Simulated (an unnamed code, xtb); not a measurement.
One start relaxed at several levels (xtb for GFN2-xTB, else the unnamed code in def2-TZVPD; correlated levels with the program's default frozen cores; the unnamed code runs restricted): H3S2Si (charge -1), drawn as S[SiH-]S.

```xyz
6

Si     0.6785    -0.3947    -0.4551
S     -0.3685     1.3541    -1.1283
S      0.2834    -0.7073     1.6315
H      2.1230    -0.2082    -0.6569
H     -1.6177     0.7987    -0.7942
H     -1.0987    -0.8425     1.4030
```
Charge -1, spin multiplicity 1.

MP2 started from a stationary point reached with PBE-D3(BJ)/def2-TZVPD. Bonds are judged by distance (1.2 times the sum of covalent radii, 1.32 for bridging hydrogen, 1.5 where pieces are held stiffly; atoms across a flat four-ring of two O, N, S or halogen bridges, and doubly bridged s-block atoms, are not joined).

| level | first stationary point | lowering from it (kcal/mol) | final structure | point group | S–Si bonds (Å) | Si–H bonds (Å) | S–H bonds (Å) | lowest mode (cm⁻¹) | rough cost (core-s, shared machine) |
|---|---|---|---|---|---|---|---|---|---|
| GFN2-xTB | minimum | 0.0 | same bonds | Cs | 2.250 | 1.473 | 1.325 | 105 | - |
| PBE-D3(BJ) | minimum | 0.0 | same bonds | Cs | 2.291 | 1.542 | 1.353 | 145 | 70 |
| MP2 | minimum | 0.0 | same bonds | Cs | [?] | [?] | [?] | [?] | 200 (from a pre-relaxed start) |

Problem. Estimate the withheld MP2 entries.

Solution. 
- MP2, S–Si bonds (Å): 2.271
- MP2, Si–H bonds (Å): 1.520
- MP2, S–H bonds (Å): 1.338
- MP2, lowest mode (cm⁻¹): 156

GFN2-xTB: Another start of this set ends 47.2 kcal/mol lower at this level ([S-][SiH2]S; Cs).
PBE-D3(BJ): Another start of this set ends 22.1 kcal/mol lower at this level ([S-][SiH2]S; Cs).
MP2: Another start of this set ends 28.7 kcal/mol lower at this level ([S-][SiH2]S; Cs).
